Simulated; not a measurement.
Values are calculated unless marked as measured or tabulated.
Question: Orbital eigenvalues (eV) of the nobelium ion No73+, [Ar] 3d10 4s1, of relativity; Dirac values are averaged over j with weights 2j + 1. Spin-unpolarised spherical Kohn-Sham, PBE, point nucleus unless stated (finite: rms radius 5.8989 fm), a radial shooting solver on a logarithmic mesh with Libxc functionals. A level marked "c x" has the speed of light scaled by that factor.

| shell | non-rel. |
|---|---|
| 1s | -129460 |
| 2s | -26923 |
| 2p | -26308 |
| 3s | -10316 |
| 3p | -10026 |
| 3d | -9502.0 |
| 4s | -5399.2 |

Give the values at the level "Dirac, c x 1.25".

Answer: 
shell  Dirac, c x 1.25  change of magnitude (%)
1s             -143560                   +10.90
2s              -30883                   +14.71
2p              -27778                    +5.59
3s              -11450                   +10.99
3p              -10524                    +4.97
3d             -9561.9                    +0.63
4s             -5844.1                    +8.24

Cost: of two timed runs behind this, the shorter took 0.08 s of wall time and the longer 0.1 s, on one thread (processor not recorded).
